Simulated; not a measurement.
Reactions of BClFH2N (`NB(F)Cl`).

Calculated with an electronic-structure code (gas phase, PBE0-D4/def2-TZVP geometries, no zero-point term in ΔE). CCSD(T)/CBS adds triple-zeta CCSD(T) − MP2 to the extrapolated MP2 energy (def2 sets, frozen cores). This one scheme is used for every species. Functionals use def2-TZVPP. B3LYP here is the variant with VWN-RPA as its local correlation; programs differ in this. Elements past krypton have def2 core potentials. For Br, Ge, In, Se outer-core shells are correlated without core-valence functions, which leaves a few kJ/mol of doubt a bond. Scalar relativity is left out up to krypton. Each species was taken in one conformer, which may not be the lowest.

```
                                                             reaction  CCSD/CBS(def2) (kJ/mol)  r2SCAN-D4 (kJ/mol)  B3LYP-D4 (kJ/mol)  CCSD(T)/CBS(def2) (kJ/mol)
                   `NB(F)Cl` + `[OH][GeH3]` → `NB(Cl)[O][GeH3]` + H–F                       12                  22                 17                          10
                           `NB(F)Cl` + `C[SeH]` → `C[Se]B(F)Cl` + NH₃                       56                  53                 58                          50
                `NB(F)Cl` + `CO[SiH](O)F` → `COB(F)Cl` + `N[SiH](O)F`                       29                  29                 30                          28
                                     `NB(F)Cl` + H–F → `NB(F)F` + HCl                      -58                 -58                -60                         -54
                                    `NB(F)Cl` + H₂S → `NB(S)Cl` + H–F                       75                  79                 80                          70
              `NB(F)Cl` + `FC(F)(F)OBCl` → `FB(Cl)OC(F)(F)F` + `NBCl`                       -1                  -3                 -2                          -1
`NB(F)Cl` + `[CH3][In]([NH2])[Br]` → `CB(N)Cl` + `[NH2][In]([F])[Br]`                       60                  59                 59                          59
                                     `NB(F)Cl` + H₂O → `NB(O)F` + HCl                      -29                 -27                -29                         -26
                                   `NB(F)Cl` + HCl → `FB(Cl)Cl` + NH₃                       46                  41                 45                          43
```

Largest T1 diagnostic: 0.013, for `[NH2][In]([F])[Br]`.

Wall-clock times of runs on species here (2 to 10 atoms): PBE0-D4/def2-TZVPP single point (23 runs), 0.15 to 4.9 s each on 2 to 4 threads; r2SCAN-D4/def2-TZVPP single point (23 runs), 0.45 to 7 s each on 2 to 4 threads; CCSD(T)/def2-TZVPP single point (23 runs), 0.25 s to 3.1 min each on 2 to 4 threads, plus one NVIDIA H100 GPU for 5 of the runs; PBE0-D4/def2-TZVP vibrational analysis (22 runs), 0.8 s to 2.1 min each on 2 to 4 threads, plus one NVIDIA H100 GPU for one of the runs. They ran on various AMD EPYC, Arm Neoverse and Intel Xeon processors (where recorded). Some hosts and some GPUs were shared with other jobs. The program was a development build.
